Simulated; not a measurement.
Results of a calculation; reference values are marked as such.
Task: These are the eigenvalues of the occupied orbitals of an atom or ion with whole-number occupations (eV). Code: a radial shooting solver on a logarithmic mesh with Libxc functionals. Model: non-relativistic Kohn-Sham, PBE, spin-polarised, spherical densities, point nucleus.

orbital  eigenvalue
1s up     -130042.5

Which element is it, and in what charge state? The configuration may be excited. Open shells, if any, are filled with parallel spins first.

Result: Z = 98, californium, charge +97: Cf97+ in 1s1. The 1s level, -4779 hartree, gives Z - s = 97.8 by -(Z - s)^2/2, which with screening narrows Z to a few neighbours, and with so few levels the electron count can be read from the list.

The calculation behind this needed 0.03 s of wall time on one thread (processor not recorded).
